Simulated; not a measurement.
Reactions of C$_{2}$H$_{5}$N$_{3}$O (`NC(N)=NC=O`).

Calculated with an electronic-structure code (gas phase, PBE0-D4/def2-TZVP geometries, no zero-point term in ΔE). CCSD(T)/CBS is the MP2 limit (def2-TZVPP, def2-QZVPP) plus CCSD(T) − MP2 in def2-TZVPP, frozen cores. This one scheme is used for every species, atoms too. For atomizations the MP2-based limit and the directly extrapolated one differ by several kJ/mol either way, and by 10 to 25 for some Ge, Se and Sn compounds, so smaller differences from it don't rank the levels. Functionals use def2-TZVPP. B3LYP here is the variant with VWN-RPA as its local correlation; programs differ in this. No spin–orbit coupling; open shells (•) take unrestricted orbitals. Spin–orbit coupling would lower the free atoms: a little for C, O. For Ge outer-core shells are correlated without core-valence functions, so the limit isn't a true one: a few kJ/mol of doubt a bond, and 10 to 20 or more in all where bonds break to atoms. Scalar relativity is left out up to krypton. Each species was taken in one conformer, which may not be the lowest.

```json
{"reaction": "`NC(N)=NC=O` + `Oc1ccccc1` → `O=COc1ccccc1` + `N=C(N)N`", "MP2/CBS(def2) (kJ/mol)": "35", "HF/CBS(def2) (kJ/mol)": "31", "r2SCAN-D4 (kJ/mol)": "45", "B3LYP-D4 (kJ/mol)": "41", "CCSD(T)/CBS(def2) (kJ/mol)": "32"}
{"reaction": "`NC(N)=NC=O` + H₂O → `N/C(O)=N\\C=O` + NH₃", "MP2/CBS(def2) (kJ/mol)": "6", "HF/CBS(def2) (kJ/mol)": "-6", "r2SCAN-D4 (kJ/mol)": "-2", "B3LYP-D4 (kJ/mol)": "0", "CCSD(T)/CBS(def2) (kJ/mol)": "2"}
{"reaction": "`NC(N)=NC=O` + `[NH2][GeH3]` → `[NH2][GeH2][CH]=O` + `N=C(N)N`", "MP2/CBS(def2) (kJ/mol)": "77", "HF/CBS(def2) (kJ/mol)": "81", "r2SCAN-D4 (kJ/mol)": "93", "B3LYP-D4 (kJ/mol)": "85", "CCSD(T)/CBS(def2) (kJ/mol)": "72"}
{"reaction": "`NC(N)=NC=O` → 2 C• + 5 H• + 3 N• + O•", "MP2/CBS(def2) (kJ/mol)": "4622", "HF/CBS(def2) (kJ/mol)": "2905", "r2SCAN-D4 (kJ/mol)": "4524", "B3LYP-D4 (kJ/mol)": "4553", "CCSD(T)/CBS(def2) (kJ/mol)": "4492"}
```

Largest T1 diagnostic: 0.016, for `N/C(O)=N\C=O`.

Wall-clock times of runs on species here (3 to 15 atoms): PBE0-D4/def2-TZVPP single point (9 runs), 0.2 to 6 s each on 2 to 4 threads, plus one NVIDIA H100 GPU for 2 of the runs; PBE0-D4/def2-TZVP vibrational analysis (8 runs), 0.8 s to 3.5 min each on 2 to 4 threads, plus one NVIDIA H100 GPU for 2 of the runs. They ran on various AMD EPYC and Arm Neoverse processors (where recorded). Some hosts and some GPUs were shared with other jobs. The program was a development build.
